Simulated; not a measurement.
Species: Th20+. Configuration: [Kr] 4d10 4f14 5s2 5p5 5d2 6p1 (not the ground configuration).

Calculated with a radial shooting solver on a logarithmic mesh with Libxc functionals: scalar-relativistic Kohn-Sham, LDA (Slater exchange, Perdew-Wang correlation), spin-unpolarised, spherical densities, finite nucleus; Fermi nuclear charge, rms radius 5.7848 fm.

Energy parts (eV):
part                       energy
total                  -714844.31
kinetic                 832683.68
electron-nucleus      -1771529.16
Hartree                 235497.73
exchange-correlation    -11496.56

Orbitals (lengths in bohr, moments of r in powers of bohr; r(max) is where P^2 peaks; r(90%) holds 90 % of the orbital's charge):
| orbital | occ. | eigenvalue (eV) | r(max) | r(90%) | <r^4> |
|---|---|---|---|---|---|
| 1s | 2 | -110282.2 | 0.008461 | 0.0261 | 2.206e-07 |
| 2s | 2 | -20821.32 | 0.04999 | 0.0925 | 0.00003052 |
| 2p | 6 | -17518.56 | 0.04243 | 0.0897 | 0.00002714 |
| 3s | 2 | -5547.281 | 0.1413 | 0.224 | 0.001077 |
| 3p | 6 | -4624.300 | 0.1434 | 0.234 | 0.001262 |
| 3d | 10 | -3793.293 | 0.1170 | 0.220 | 0.0009698 |
| 4s | 2 | -1714.412 | 0.3146 | 0.473 | 0.02181 |
| 4p | 6 | -1411.047 | 0.3349 | 0.512 | 0.02974 |
| 4d | 10 | -1095.921 | 0.3377 | 0.544 | 0.03701 |
| 4f | 14 | -758.7093 | 0.2935 | 0.562 | 0.04169 |
| 5s | 2 | -685.5423 | 0.6451 | 0.934 | 0.3358 |
| 5p | 5 | -583.9431 | 0.7061 | 1.03 | 0.4890 |
| 5d | 2 | -470.6990 | 0.7748 | 1.15 | 0.7505 |
| 6p | 1 | -322.6569 | 1.301 | 1.77 | 4.414 |

The highest occupied level is 6p at -322.66 eV. The electron density at the nucleus is 5.702e+06 e/bohr^3 (large components only). Summed over all electrons, <r^2> = 12.56 bohr^2, which gives a Langevin (diamagnetic) susceptibility term of -9.95 x 10^-6 cm^3/mol.

The calculation behind this took 0.14 s on one thread (processor not recorded).
